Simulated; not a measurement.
Input for the program:
Input:
```yaml
crystal:
  periodic: [false, false, false]
  atoms:
    - {symbol: Cl, position_ang: [-0.00000000, -0.00000000, -0.49281646]}
    - {symbol: O, position_ang: [0.00000000, 0.00000000, 1.04723499]}
basis:
  gaussian:
    orbitals: STO-3G
hamiltonian:
  xc: blyp
  dispersion: d3bjatm
magnetization: {spin_polarized: true, initial_magnetization: 1}
```

Question: What number of basis functions does the program with BLYP-D3BJATM/STO-3G give?

Answer: 14

Question: Give the <S^2> at the level BLYP-D3BJATM/STO-3G.

Answer: 0.751

Question: Predict the total energy from BLYP-D3BJATM/STO-3G.

Answer: -529.1462 Eh
